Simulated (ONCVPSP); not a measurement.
**Building the ONCV potential for technetium (Tc) (PBE, scalar-relativistic).**

ONCVPSP 4.0.1 input, shortened (lines: element, Z, core and valence counts, functional; n l f; lmax; l rc ep ncon nbas qcut; lloc lpopt rc5 dvloc0; l nproj debl; icmod fcfact rcfact), PBE, scalar-relativistic:

```
  Tc 43.00    6    5        4      upf
    1    0    2.00
    2    0    2.00
    2    1    6.00
    3    0    2.00
    3    1    6.00
    3    2   10.00
    4    0    2.00
    4    1    6.00
    4    2    5.00
    5    0    1.50
    5    1    0.50
    2
    0    1.60    0.00    3    8    8.50
    1    1.55    0.00    4    8    9.80
    2    1.90    0.00    3    7    6.50
    4    5    1.30    0.00
    0    2    1.70
    1    2    2.10
    2    1    1.80
    2    0.35    0.60
```

Calculated quality:

| Quantity | Value |
| --- | --- |
| Cutoffs needed | 28 Ha and 35 Ha (the cutoffs (Ha) at which the residual kinetic energy of the hardest occupied pseudo-wave falls to 1 and 0.1 mHa per electron) |
| Ghost test | no bound ghost flagged; GHOST(+) flagged for s at 248.9 eV |
| Configuration tests | 1 of 4 tests not solved or not reliable |
| rms error of d²Exc/dni dnj | 1.67 mHa without and 0.46 mHa with the model core |

Generation and tests took about 3.9 s on one core of a shared server CPU.
